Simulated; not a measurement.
Results of a calculation; reference values are marked as such.
K3.75+, configuration [Ne] 3s2 3p(up 3, down 0.25) (fractional occupations, a model configuration).

Code: a radial shooting solver on a logarithmic mesh with Libxc functionals. Model: non-relativistic Kohn-Sham, BLYP, spin-polarised, spherical densities, point nucleus.

Energy parts (eV):
total: -16199.255
kinetic: 16185.122
electron-nucleus: -37598.735
Hartree: 6082.366
exchange-correlation: -868.008

Orbitals (lengths in bohr, moments of r in powers of bohr; <r^-3> diverges for s and p1/2; r(90%) holds 90 % of the orbital's charge):
orbital  occ.  eigenvalue (eV)  <r^-3>  <1/r>      <r^4>  r(90%)
1s up       1        -3567.101       -  18.54  0.0002048   0.145
1s down     1        -3566.262       -  18.54  0.0002046   0.145
2s up       1        -408.4269       -  3.772    0.05750   0.607
2s down     1        -407.7073       -  3.771    0.05709   0.606
2p up       3        -338.5313   153.2  3.700    0.04837   0.579
2p down     3        -337.4939   153.0  3.698    0.04800   0.578
3s up       1         -86.2363       -  1.185      3.905    1.74
3s down     1         -81.9323       -  1.178      4.123    1.77
3p up       3         -68.6386   18.92  1.090      5.287    1.88
3p down  0.25         -64.5404   18.58  1.078      5.779    1.93

The highest occupied level is 3p down at -64.540 eV. The electron density at the nucleus is 4555 e/bohr^3.

Timing: the calculation behind this took 0.09 s of wall time on one thread of Arm Neoverse V2. The host was shared with other jobs.
